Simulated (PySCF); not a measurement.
Md⁶⁴⁺ (mendelevium, charge +64) across methods

[Kr] 4d1, 2D determinant. All numbers are calculated (PySCF 2.14, scalar relativity by spin-free X2C-1e, in an even-tempered Gaussian basis (18 s from 10 bohr⁻², ratio 2.5; 14 p from 14 bohr⁻², ratio 2.5; 8 d from 14 bohr⁻², ratio 2.5; 4 f from 55 bohr⁻², ratio 2.7; 3 g from 82 bohr⁻², ratio 2.7)).

```tsv
method	E (hartree)	mean ε 4p α (eV)	mean ε 4p β (eV)	mean ε 4d α (eV)	Σ⟨r²⟩ (bohr²)	⟨S²⟩
UHF	-32174.02278	-4783.3	-4772.7	-4316.0	1.078	0.750
PBE	-32181.23	-4735.6	-4731.0	-4276.2	1.077	0.750
LDA	-32160.00	-4735.0	-4730.8	-4274.9	1.077	0.750
r2SCAN	-32179.88	-4740.3	-4734.8	-4277.3	1.078	0.750
PBE0	-32179.96	-4748.0	-4742.0	-4286.6	1.077	0.750
```

Spin-orbit coupling, absent here, splits the open shell strongly.
